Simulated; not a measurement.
Question: Isoelectronic series with 5 electrons, all held in the configuration [He] 2s2 2p1, which need not be the ground one along the series. Method: scalar-relativistic Kohn-Sham, LDA (Slater exchange, Perdew-Wang correlation), spin-polarised, spherical densities, point nucleus; open shells are filled with parallel spins first (spin-orbit coupling, left out, can overturn this in heavy ions); computed with a radial shooting solver on a logarithmic mesh with Libxc functionals. Total energies (hartree) and orbital eigenvalues (eV) (* marks an orbital that is empty in some or all of the ions):

ion,E (hartree),2p down*,2p up,2s down,2s up,1s down
B,-24.35988,-3.0875,-4.0957,-8.6832,-9.8050,-178.3032
Al8+,-203.30868,-301.4687,-307.7149,-330.2565,-335.5770,-1803.713
Sc16+,-560.60532,-1038.619,-1050.105,-1094.076,-1103.557,-5193.923
Cu24+,-1100.11138,-2217.789,-2234.564,-2310.091,-2323.817,-10384.39
Rb32+,-1827.85328,-3846.010,-3868.123,-3995.822,-4013.903,-17433.19
Rh40+,-2752.34809,-5933.015,-5960.519,-6176.517,-6199.092,-26422.98
I48+,-3885.13324,-8491.274,-8524.231,-8886.818,-8914.063,-37466.29
Pm56+,-5241.5673,-11536.12,-11574.60,-12173.36,-12205.49,-50713.40
Tm64+,-6842.0525,-15085.91,-15130.01,-16098.73,-16136.01,-66364.64
At80+,-10894.7099,-23790.42,-23846.09,-26237.86,-26286.51,-106057.3
Np88+,-13437.2703,-28999.35,-29061.04,-32736.70,-32791.73,-130992.1

Estimate the row of Ir72+.

Answer: E (hartree) -8713.9504; 2p down* -19162.29; 2p up -19212.10; 2s down -20747.78; 2s up -20790.54; 1s down -84689.40.

Cost: 12 timed runs behind this needed 0.08 to 0.11 s of wall time each (median 0.09 s), on one thread (processor not recorded).
